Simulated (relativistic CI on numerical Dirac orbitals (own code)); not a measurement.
## Electric-dipole transitions in Bh⁶⁹⁺

Method of calculation: Dirac-Coulomb-Breit CI, KLI orbitals optimised for each configuration, QED by a radiative potential, unscaled Slater integrals (own radial code, finite nucleus).

Configuration list (outside the closed core [Ar] 3d10): 4s²4p⁶4d², 4s²4p⁶4d4f, 4s²4p⁵4d³, 4s²4p⁵4d²4f, 4s4p⁶4d³, 4s4p⁶4d²4f, 4s²4p⁶4f5s, 4s²4p⁶4d5s, 4s²4p⁶4d5p, 4s²4p⁶4d5d, 4s²4p⁵4d²5s, 4s²4p⁶4d5f, 4s²4p⁶5s5p, 4s²4p⁶4d5g, 4s²4p⁶4d6s, 4s4p⁶4d²5s, 4s²4p⁶4d6d, 4s²4p⁶4d6g, 4s²4p⁶4f², 4s²4p⁵4f³, 4s4p⁶4f³, 4p⁶4d⁴, 4p⁵4d⁵, 4p⁵4d⁴4f, 4s²4p⁶4f5p, 4s²4p⁵4f²5p, 4s4p⁶4f²5p, 4s²4p⁶5s², 4s²4p⁵4f5s², 4s4p⁶4f5s², 4s²4p⁶5p², 4s²4p⁵4f5p², 4s4p⁶4f5p², 4p⁶4d³5s, 4p⁵4d⁴5s, 4p⁵4d³4f5s, 4s4p⁶4d5s², 4s4p⁵4d4f5s², 4p⁶4d4f5s². Double excitations out of closed p, d and f shells are left out; levels of such configurations are missing from the list, as are those of other unlisted configurations, and high levels can miss mixing partners. These lack a partner that the ground configuration has and come out too high: 4s²4p⁵4d²5s, 4s4p⁶4d²5s.

```
λ vac (Å)                 Lower                  Upper   A (s⁻¹)        gf  Branching (%)
   11.957     4s²4p⁶4d² ³F2 [1]   4s²4p⁵4d³ ³D°1 [354]  3.81e+13  2.45e+00           70.4
   12.143     4s²4p⁶4d² ³P0 [2]   4s²4p⁵4d³ ³D°1 [354]  1.59e+13  1.06e+00           29.5
   12.326     4s²4p⁶4d² ³F2 [1]   4s²4p⁵4d³ ³F°2 [319]  2.28e+13  2.60e+00           99.9
   24.212     4s²4p⁶4d² ³F2 [1]   4s²4p⁶4d4f ³F°3 [40]  1.16e+12  7.15e-01           82.7
   24.447     4s²4p⁶4d² ³F2 [1]   4s²4p⁶4d4f ³G°3 [39]  7.93e+12  4.97e+00           99.5
   24.790     4s²4p⁶4d² ³F3 [3]   4s²4p⁶4d4f ³F°3 [80]  4.15e+12  2.68e+00           54.4
   24.840     4s²4p⁶4d² ³F3 [3]   4s²4p⁶4d4f ³G°4 [79]  3.81e+12  3.17e+00           51.0
   24.863     4s²4p⁶4d² ³P0 [2]   4s²4p⁶4d4f ³D°1 [41]  6.56e+12  1.83e+00           87.3
   24.932     4s²4p⁶4d² ³P2 [4]   4s²4p⁶4d4f ³D°2 [81]  5.00e+12  2.33e+00           67.9
   24.939     4s²4p⁶4d² ³P1 [6]   4s²4p⁶4d4f ³P°1 [83]  5.32e+12  1.49e+00           77.0
   25.075     4s²4p⁶4d² ³P1 [6]   4s²4p⁶4d4f ³D°2 [81]  1.96e+12  9.23e-01           26.6
   25.127     4s²4p⁶4d² ³P2 [4]   4s²4p⁶4d4f ³F°3 [80]  3.38e+12  2.24e+00           44.3
   25.233  4s²4p⁶4d4f ³G°4 [38]    4s²4p⁶4f² ³H5 [314]  3.45e+12  3.63e+00           50.4
   25.324     4s²4p⁶4d² ¹G4 [5]   4s²4p⁶4d4f ³G°4 [79]  3.66e+12  3.16e+00           49.0
   25.380     4s²4p⁶4d² ¹G4 [5]   4s²4p⁶4d4f ¹H°5 [78]  5.09e+12  5.41e+00           99.8
   25.456     4s²4p⁶4d² ³F2 [1]   4s²4p⁶4d4f ³F°2 [37]  5.41e+12  2.63e+00           99.9
   25.506  4s²4p⁶4d4f ³H°5 [42]    4s²4p⁶4f² ¹I6 [316]  4.38e+12  5.56e+00           94.0
   25.664   4s²4p⁵4d³ ³P°1 [11]  4s²4p⁵4d²4f ³D2 [121]  3.23e+12  1.59e+00           88.9
   25.674   4s²4p⁵4d³ ¹H°5 [28]  4s²4p⁵4d²4f ³H6 [214]  3.23e+12  4.15e+00           93.2
   25.684   4s²4p⁵4d³ ³H°6 [21]  4s²4p⁵4d²4f ³I7 [196]  3.78e+12  5.60e+00           99.5
   25.699   4s²4p⁵4d³ ³F°3 [13]  4s²4p⁵4d²4f ³F3 [123]  2.79e+12  1.93e+00           80.1
   25.719   4s²4p⁵4d³ ³F°3 [13]  4s²4p⁵4d²4f ³G4 [122]  3.74e+12  3.33e+00           98.1
   25.752   4s²4p⁵4d³ ³D°2 [10]  4s²4p⁵4d²4f ³F3 [116]  3.00e+12  2.09e+00           91.0
   25.839   4s²4p⁵4d³ ³G°5 [19]  4s²4p⁵4d²4f ³I6 [193]  3.00e+12  3.91e+00           82.6
   25.986   4s²4p⁵4d³ ³H°6 [57]  4s²4p⁵4d²4f ³I7 [350]  3.04e+12  4.62e+00           95.9
   26.090   4s²4p⁵4d³ ³I°7 [50]  4s²4p⁵4d²4f ³K8 [337]  3.20e+12  5.55e+00          100.0
   26.112     4s²4p⁶4d² ¹D2 [8]   4s²4p⁵4d³ ¹P°1 [103]  3.59e+12  1.10e+00           53.7
   26.306  4s²4p⁶4d4f ³G°3 [39]    4s²4p⁶4f² ³H4 [310]  6.47e+12  6.04e+00           61.2
   26.529     4s²4p⁶4d² ³F4 [7]   4s²4p⁵4d³ ³D°3 [100]  4.43e+12  3.27e+00           76.7
   26.561  4s²4p⁶4d4f ³H°5 [42]  4s²4p⁵4d²4f ³G4 [312]  4.02e+12  3.82e+00           65.1
   26.646     4s²4p⁶4d² ¹G4 [5]    4s²4p⁵4d³ ¹F°3 [77]  4.60e+12  3.43e+00           92.0
   26.651     4s²4p⁶4d² ³F3 [3]    4s²4p⁵4d³ ³D°2 [75]  3.71e+12  1.97e+00           75.6
   26.817     4s²4p⁶4d² ³P2 [4]    4s²4p⁵4d³ ³S°1 [76]  3.53e+12  1.14e+00           68.4
   26.937     4s²4p⁶4d² ³F4 [7]    4s²4p⁵4d³ ³F°4 [98]  5.25e+12  5.14e+00           99.8
   26.943     4s²4p⁶4d² ³F3 [3]    4s²4p⁵4d³ ³F°4 [74]  8.25e+11  8.09e-01           25.8
   27.021     4s²4p⁶4d² ³F2 [1]    4s²4p⁵4d³ ³D°1 [35]  3.63e+12  1.19e+00           88.3
   27.062  4s²4p⁶4d4f ³H°4 [36]  4s²4p⁵4d²4f ³I5 [219]  4.71e+12  5.69e+00           97.8
   27.513     4s²4p⁶4d² ¹G4 [5]    4s²4p⁵4d³ ³F°4 [74]  2.37e+12  2.42e+00           74.0
   27.554     4s²4p⁶4d² ³F3 [3]    4s²4p⁵4d³ ³F°3 [67]  1.75e+12  1.40e+00           78.5
   27.608     4s²4p⁶4d² ¹D2 [8]    4s²4p⁵4d³ ³D°3 [97]  1.80e+12  1.44e+00           78.4
   27.710     4s²4p⁶4d² ¹D2 [8]    4s²4p⁵4d³ ³P°2 [96]  3.59e+12  2.07e+00           99.9
   27.742     4s²4p⁶4d² ³P1 [6]    4s²4p⁵4d³ ¹D°2 [72]  1.76e+12  1.02e+00           76.4
   28.624     4s²4p⁶4d² ³F3 [3]    4s²4p⁵4d³ ³G°4 [60]  7.87e+11  8.70e-01           97.3
   28.748     4s²4p⁶4d² ³F4 [7]    4s²4p⁵4d³ ³G°5 [93]  2.28e+12  3.11e+00          100.0
   31.742     4s²4p⁶4d² ³F4 [7]   4s²4p⁶4d4f ³G°5 [87]  6.88e+11  1.14e+00           93.2
```

Terms are leading LS components. Brackets give the number of a level in order of energy, since labels repeat. The list gives strong lines, with weight on those to low levels, without lines whose two gauges differ by over a factor of 2.5, among the lowest 400 of 7480 levels, so that lines to higher ones, which can be the strongest, are missing. Levels whose partners in the same complex of configurations lie outside the list can be far off, and so can their lines. Rates are taken at the computed energies, electric ones in the length gauge.

At this charge energies of transitions that change n are usually good to better than 1 %, and those within a shell (Δn = 0) to a few per cent.

LS names give the leading component of a level, which can be under half, so a name can repeat, a term be missing and a line seem to break the LS rules.

Time and hardware: the run behind this needed 9.4 s of wall time on one thread of Intel Xeon 6975P-C (Granite Rapids). The host was shared with other jobs.
